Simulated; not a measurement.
`CC(F)OC(F)F` + `OC(O)(O)S` → `COC(O)(O)S` + `FCOC(F)F`  (substitution at a C–C bond)

Program: an electronic-structure code. Geometries: PBE0-D4/def2-TZVP. ΔE: electronic, gas phase. CCSD(T)/CBS adds triple-zeta CCSD(T) − MP2 to the extrapolated MP2 energy (def2 sets, frozen cores). DFT in def2-TZVPP. Each species was taken in one conformer, which may not be the lowest.

```json
{"level": "LDA (SPW92)", "ΔE (kcal/mol)": "18.8", "difference from CCSD(T)/CBS": "0.7"}
{"level": "revPBE-D4", "ΔE (kcal/mol)": "16.8", "difference from CCSD(T)/CBS": "-1.3"}
{"level": "BLYP-D4", "ΔE (kcal/mol)": "15.7", "difference from CCSD(T)/CBS": "-2.4"}
{"level": "B97M-V", "ΔE (kcal/mol)": "18.2", "difference from CCSD(T)/CBS": "0.1"}
{"level": "PBE0-D4", "ΔE (kcal/mol)": "18.0", "difference from CCSD(T)/CBS": "-0.1"}
{"level": "B2PLYP", "ΔE (kcal/mol)": "17.2", "difference from CCSD(T)/CBS": "-0.9"}
{"level": "r2SCANh", "ΔE (kcal/mol)": "18.4", "difference from CCSD(T)/CBS": "0.3"}
{"level": "r2SCAN0", "ΔE (kcal/mol)": "18.6", "difference from CCSD(T)/CBS": "0.5"}
{"level": "BHLYP", "ΔE (kcal/mol)": "17.3", "difference from CCSD(T)/CBS": "-0.8"}
{"level": "MP2/def2-SVP", "ΔE (kcal/mol)": "18.3", "difference from CCSD(T)/CBS": "0.2"}
{"level": "CCSD(T)/def2-SVP", "ΔE (kcal/mol)": "17.2", "difference from CCSD(T)/CBS": "-0.9"}
{"level": "HF/def2-TZVPP", "ΔE (kcal/mol)": "16.6", "difference from CCSD(T)/CBS": "-1.5"}
{"level": "SCS-MP2/def2-TZVPP", "ΔE (kcal/mol)": "17.1", "difference from CCSD(T)/CBS": "-1.0"}
{"level": "CCSD/def2-TZVPP", "ΔE (kcal/mol)": "17.5", "difference from CCSD(T)/CBS": "-0.6"}
{"level": "CCSD(T)/def2-TZVPP", "ΔE (kcal/mol)": "17.4", "difference from CCSD(T)/CBS": "-0.7"}
{"level": "MP2/def2-QZVPP", "ΔE (kcal/mol)": "18.5", "difference from CCSD(T)/CBS": "0.4"}
{"level": "CCSD(T)/CBS", "ΔE (kcal/mol)": "18.1", "difference from CCSD(T)/CBS": "0"}
```

Largest T1 diagnostic among the species: 0.012.

From BLYP to BHLYP (50 % exact exchange), in def2-TZVPP and without D4, ΔE moves by +1.0 kcal/mol. At CCSD(T), def2-SVP lies −0.9 kcal/mol from the extrapolated value and def2-TZVPP −0.7 kcal/mol.

CCSD(T)/CBS has its own doubt, a few kJ/mol and more with outer-core shells, so smaller differences from it don't rank the levels.

Wall times of runs on species here (9 to 12 atoms): revPBE-D4/def2-TZVPP single point (4 runs), 1.2 to 2.8 s each; PBE-D4/def2-TZVPP single point (4 runs), 1.6 to 3.3 s each; CCSD(T)/def2-SVP single point (4 runs), 3.5 to 18 s each; B97M-V/def2-TZVPP single point (4 runs), 6 to 12 s each; PBE0-D4/def2-TZVP relaxation (4 runs), 13 to 46 s each; CCSD(T)/def2-TZVPP single point (4 runs), 1.7 to 9.5 min each. They ran on 4 threads of various Arm Neoverse and Intel Xeon processors. The hosts were shared with other jobs. The program was a development build.
